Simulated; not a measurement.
Isolated molecules relaxed with PBE0-D4/def2-TZVP; ΔE leaves out vibrations. CCSD(T)/CBS is the MP2 limit (def2-TZVPP, def2-QZVPP) plus CCSD(T) − MP2 in def2-TZVPP, frozen cores. Functionals use def2-TZVPP. B3LYP here is the variant with VWN-RPA as its local correlation; programs differ in this. def2 core potentials past Kr. For I, Sn outer-core shells are correlated without core-valence functions, which leaves a few kJ/mol of doubt a bond. Each species was taken in one conformer, which may not be the lowest.

Reaction (ligand exchange at the Sn–I bond): `[SnH3][I]` + `OCS` → `SC[O][SnH3]` + HI

```tsv
level	ΔE (kJ/mol)	difference from CCSD(T)/CBS
PBE0-D4	82.2	4.5
ωB97M-V	76.3	-1.4
r2SCAN	74.6	-3.1
B3LYP	80.2	2.5
HF/def2-TZVPP	96.6	18.9
SCS-MP2/def2-TZVPP	71.9	-5.8
CCSD(T)/def2-TZVPP	68.5	-9.2
MP2/def2-QZVPP	79.5	1.8
SCS-MP2/def2-QZVPP	77.3	-0.4
MP2/CBS(def2)	83.3	5.6
CCSD(T)/CBS	77.7	0
```

Largest T1 diagnostic among the species: 0.014.

In def2-TZVPP, CCSD(T) changes the Hartree–Fock value by −28.1 kJ/mol (the triples alone add −4.8 kJ/mol) and MP2 changes it by −22.5 kJ/mol. The D4 term adds −7.5 kJ/mol with B3LYP and −4.1 kJ/mol with PBE0; it sums over pairs of atoms, weighted by their polarisabilities, and B3LYP, whose exchange is more repulsive, gets the larger term.

CCSD(T)/CBS has its own doubt, a few kJ/mol and more with outer-core shells, so smaller differences from it don't rank the levels.

Wall-clock times of runs on species here (2 to 10 atoms): PBE0-D4/def2-TZVPP single point (4 runs), 0.35 to 2.9 s each; B97M-V/def2-TZVPP single point (3 runs), 0.9 to 3.3 s each; PBE0-D4/def2-TZVP relaxation (4 runs), 2 to 28 s each; PBE0-D4/def2-TZVP vibrational analysis (3 runs), 3.6 to 35 s each. They ran on 2 to 4 threads of Arm Neoverse V1 or Intel Xeon Platinum 8488C (where recorded). Some hosts were shared, so the times are rough. The program was a development build.
